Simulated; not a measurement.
All-electron atom: the zirconium ion Zr4+ in [Kr].

Calculated with a radial shooting solver on a logarithmic mesh with Libxc functionals: Dirac Kohn-Sham, RPBE, spin-unpolarised, spherical densities, finite nucleus; Fermi nuclear charge, rms radius 4.2694 fm.

Energy parts (eV):
| part | energy |
|---|---|
| total | -97862.046 |
| kinetic | 101136.318 |
| electron-nucleus | -234628.051 |
| Hartree | 38709.681 |
| exchange-correlation | -3079.994 |

Orbitals (lengths in bohr, moments of r in powers of bohr; r(max) is where P^2 peaks):
orbital  occ.  eigenvalue (eV)   r(max)      <r>
1s1/2       2        -17860.98  0.02413  0.03706
2s1/2       2        -2511.706   0.1370   0.1623
2p1/2       2        -2302.458   0.1070   0.1387
2p3/2       4        -2216.618   0.1106   0.1430
3s1/2       2        -447.4870   0.4083   0.4580
3p1/2       2        -369.6302   0.3962   0.4546
3p3/2       4        -355.9507   0.4053   0.4651
3d3/2       4        -218.9002   0.3458   0.4498
3d5/2       6        -216.3983   0.3485   0.4534
4s1/2       2         -95.5241    1.072    1.190
4p1/2       2         -74.0634    1.149    1.298
4p3/2       4         -72.1493    1.172    1.324

The highest occupied level is 4p3/2 at -72.149 eV. For comparison, the ionisation energy in NIST's Atomic Spectra Database is 80.35 eV (semi-empirical). In exact Kohn-Sham theory the highest level is minus the ionisation energy, but local and semilocal functionals leave it too shallow, through self-interaction and a potential that decays too fast; potentials with the right tail come closer. The density falls to 0.001 e/bohr^3 at r = 2.90 bohr. Summed over all electrons, <r^2> = 19.66 bohr^2, which gives a Langevin (diamagnetic) susceptibility term of -15.6 x 10^-6 cm^3/mol.

Cost: the calculation behind this needed 0.08 s of wall time on one thread (processor not recorded).
